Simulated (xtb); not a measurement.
BrZn, charge +3, singlet, geometry from GFN2-xTB of the parent state (such geometries of metal compounds can be far from the true shape) (a state made from the parent by changing its charge); GFN0-xTB (xtb 6.7.1).

The xtb input:
```
$ xtb mol.xyz --gfn 0 --chrg 3 --uhf 0 --json

# file mol.xyz
2

Zn    -0.00000000    -0.00000000    -1.16683428
Br     0.00000000     0.00000000     1.00014367
```

It wrote (shortened):

```
   ID    Z sym.   atoms
    1   30 Zn     1
    2   35 Br     2

           -------------------------------------------------
          |                Calculation Setup                |
           -------------------------------------------------

           -------------------------------------------------
          |                 G F N 0 - x T B                 |
           -------------------------------------------------

          ...................................................
          :                      SETUP                      :
          :.................................................:
          :  # basis functions                  14          :
          :  # atomic orbitals                  13          :
          :  # shells                            5          :
          :  # electrons                         6          :
          :  electronic temp.          300.0000000     K    :
          :  accuracy                    1.0000000          :
          :  -> integral cutoff          0.2500000E+02      :
          :  -> integral neglect         0.1000000E-07      :
          ...................................................

         :::::::::::::::::::::::::::::::::::::::::::::::::::::
         ::                     SUMMARY                     ::
         :::::::::::::::::::::::::::::::::::::::::::::::::::::
         :: total energy               4.052424741365 Eh    ::
         :: gradient norm              0.158983738401 Eh/a0 ::
         :: HOMO-LUMO gap              0.000000000000 eV    ::
         ::.................................................::
         :: H0 energy                 -2.976130033960 Eh    ::
         :: repulsion energy           0.009118563229 Eh    ::
         :: electrostat energy         7.019658767281 Eh    ::
         :: -> Gsolv                   0.000000000000 Eh    ::
         ::    -> Gsasa                0.000000000000 Eh    ::
         ::    -> Gshift               0.000000000000 Eh    ::
         :: dispersion energy         -0.000222555185 Eh    ::
         :: short-range corr.          0.000000000000 Eh    ::
         :: add. restraining           0.000000000000 Eh    ::
         :: total charge               3.000000000000 e     ::
         :::::::::::::::::::::::::::::::::::::::::::::::::::::

           -------------------------------------------------
          |                Property Printout                |
           -------------------------------------------------

[...]
      -------------------------------------------------------------
         1        2.0000           -0.6567893             -17.8721
         2        2.0000           -0.4392393             -11.9523
         3        1.0000           -0.3907194             -10.6320 (HOMO)
         4        1.0000           -0.3907194             -10.6320 (LUMO)
         5                         -0.3261807              -8.8758
         6                         -0.0528104              -1.4370
         7                         -0.0528104              -1.4370
         8                          0.0904123               2.4602
         9                          0.0904123               2.4602
        10                          0.0949477               2.5837
        11                          0.0956123               2.6017
        12                          0.0956123               2.6017
        13                          0.5164842              14.0542
      -------------------------------------------------------------
                  HL-Gap            0.0000000 Eh            0.0000 eV
             Fermi-level            0.0000000 Eh            0.0000 eV

     #   Z          covCN         q      C6AA      α(0)
     1  30 Zn       0.799     0.666   280.437    39.674
     2  35 Br       0.799     2.334   129.072    18.329

 Mol. C6AA /au·bohr⁶  :        768.476509
 Mol. C8AA /au·bohr⁸  :      55232.999113
 Mol. α(0) /au        :         58.002962

Wiberg/Mayer (AO) data.
largest (>0.10) Wiberg bond orders for each atom

 ---------------------------------------------------------------------------
     #   Z sym  total        # sym  WBO       # sym  WBO       # sym  WBO
 ---------------------------------------------------------------------------
     1  30 Zn   1.265 --     2 Br   1.265
     2  35 Br   1.265 --     1 Zn   1.265
 ---------------------------------------------------------------------------

Topologies differ in total number of bonds
Writing topology from bond orders to xtbtopo.mol

 dipole moment from electron density (au)
     X       Y       Z
   0.0000  -0.0000   2.3312  total (Debye):    5.925

           -------------------------------------------------
          | TOTAL ENERGY                4.052424741365 Eh   |
          | GRADIENT NORM               0.158983738401 Eh/α |
          | HOMO-LUMO GAP               0.000000000000 eV   |
           -------------------------------------------------

normal termination of xtb
```
